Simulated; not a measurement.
Reaction (ligand exchange at a B–C bond): `B[CH](C)[ZnH]` + `[OH][GeH3]` → `B[O][GeH3]` + `C[CH2][ZnH]`

Isolated molecules relaxed with PBE0-D4/def2-TZVP; ΔE leaves out vibrations. CBS: MP2 limit from def2 TZ/QZ plus the TZ coupled-cluster correction, frozen cores. DFT in def2-TZVPP. For Ge outer-core shells are correlated without core-valence functions, which leaves a few kJ/mol of doubt a bond. Scalar relativity is left out up to krypton.

```csv
species,r2SCAN-D4 energy (Eh)
`B[CH](C)[ZnH]`,-1884.59395
`[OH][GeH3]`,-2154.62711
`B[O][GeH3]`,-2180.09542
`C[CH2][ZnH]`,-1859.15689
```

Task: Work out ΔE.

Result: ΔE = (-2180.09542) + (-1859.15689) − (-1884.59395) − (-2154.62711) = -0.03125 Eh = -0.85 eV. CCSD(T)/CBS gives -0.88 eV.

Largest T1 diagnostic among the species: 0.014.

In def2-TZVPP, CCSD(T) changes the Hartree–Fock value by +0.25 eV (the triples alone add +0.04 eV) and MP2 by +0.26 eV. The D4 term adds +0.03 eV with B3LYP and +0.02 eV with PBE0; it sums over pairs of atoms, weighted by their polarisabilities, and B3LYP, whose exchange is more repulsive, gets the larger term.

B3LYP here is the variant with VWN-RPA as its local correlation; programs differ in this.

Wall-clock times of runs on species here (6 to 11 atoms): PBE0-D4/def2-TZVPP single point (4 runs), 0.4 to 3.4 s each; PBE0-D4/def2-TZVP vibrational analysis (3 runs), 11 to 89 s each. They ran on 2 to 4 threads of various Arm Neoverse and Intel Xeon processors. The hosts were shared, so the times are rough. The program was a development build.
